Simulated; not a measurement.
Relaxed structures of CH2S2Si, singlet (PBE0-D4/def2-TZVP; forces vanish, vibrations not checked; lower isomers may exist, and structures with a doubtful reference or unclear bonds are left out; Å). Basis: def2-TZVPP; cores frozen in the correlated methods.

Question: Rank them by CCSD(T) energy, lowest first, and give each one's height above the lowest. Links in brackets join atoms within 1.22 times the sum of their covalent radii (1.1 for two metals). (To be estimated.)
A.
CH₂S₂Si ([SiH][CH][S][S])
```
6
angstrom
S 0.0952 2.2373 -1.9926
C 0.0822 -0.0039 0.0165
Si -0.9335 -1.0999 1.1420
S -0.8391 1.0613 -0.8124
H 1.1576 0.0156 -0.1484
H 0.2976 -1.8435 1.6492
```
B.
CH₂S₂Si ([S][SiH][C][SH])
```
6
angstrom
S -0.7294 0.3589 -1.8530
C -0.0899 0.3747 -0.4081
Si 0.2517 -0.5479 1.0561
S 1.8236 -1.6798 1.2767
H -0.4034 1.5869 -2.3813
H -0.7613 -0.1445 2.0628
```
C.
CH₂S₂Si ([S][CH][SiH][S])
```
6
angstrom
S -0.8715 2.0057 -0.4016
C -0.1093 0.6258 -0.7350
Si 0.1418 -0.6302 0.6189
S 1.0381 -2.3394 0.4025
H 0.2623 0.4156 -1.7400
H -0.4614 -0.0775 1.8552
```

Answer: The calculation gives: C (0.0 kJ/mol), B (158.9 kJ/mol), A (194.9 kJ/mol). Heights count from the lowest.

T1 diagnostic: at most 0.024. The restricted Hartree–Fock reference is unstable towards an unrestricted one at one or more of these structures.

For scale, one of the runs: CCSD(T)/def2-TZVPP, 185 basis functions, launched by `dft run in.yaml --threads 2 --pin off --events-out ev --progress --plain --max-ram 4352MiB`. The run took 76 s on 2 CPU threads of an Arm Neoverse N1 (shared host), with 1.6 GiB of host memory at its peak.
